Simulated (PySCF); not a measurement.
BH3OSe2. Atoms are numbered in the order given.

```xyz
7

B      0.6785     0.0017     0.0000
O      2.0264     0.0852     0.0000
H      2.4879    -0.7586     0.0000
Se    -0.3553    -1.6653     0.0000
H      0.8087    -2.5689     0.0000
Se    -0.2707     1.7100     0.0000
H     -1.6150     1.1159     0.0000
```

The structure is a stationary point at PBE0-D3(BJ)/def2-SVP. The structure was generated by enumeration, and PubChem lists no compound with its InChIKey, so it may never have been made. Other conformers were not sampled.

Calculation: PySCF with PBE/def2-TZVP.

ESP charges are fitted to the potential on shells at 1.4 to 2.0 van der Waals radii. Atomic charges (e):

```
atom  Mulliken  Löwdin  meta-Löwdin    IAO  ESP fit
----  --------  ------  -----------  -----  -------
B1        0.09   -1.35         0.03   0.02    -0.01
O2       -0.33    0.22        -0.46  -0.49    -0.30
H3        0.31    0.21         0.36      ?     0.35
Se4      -0.14    0.38        -0.04      ?    -0.21
H5        0.09    0.06         0.06      ?     0.15
Se6      -0.13    0.42        -0.02      ?    -0.15
H7        0.11    0.07         0.07      ?     0.18
```

**Question.** Some entries are withheld; supply them. (The exact figures need the calculation; the answer reports its results.)

**Answer.** 
- H3, IAO: 0.38
- Se4, IAO: -0.02
- H5, IAO: 0.05
- Se6, IAO: 0.01
- H7, IAO: 0.06

**Question.** Give the Mayer and Wiberg (Löwdin basis) orders of the bonds. (An estimate is asked for; the answer gives what the named calculation found.)

**Answer.** 
| bond | Mayer | Wiberg |
|---|---|---|
| B1–O2 | 1.39 | 2.06 |
| O2–H3 | 0.87 | 0.94 |
| B1–Se4 | 1.26 | 1.83 |
| Se4–H5 | 0.94 | 0.97 |
| B1–Se6 | 1.24 | 1.85 |
| Se6–H7 | 0.95 | 0.97 |
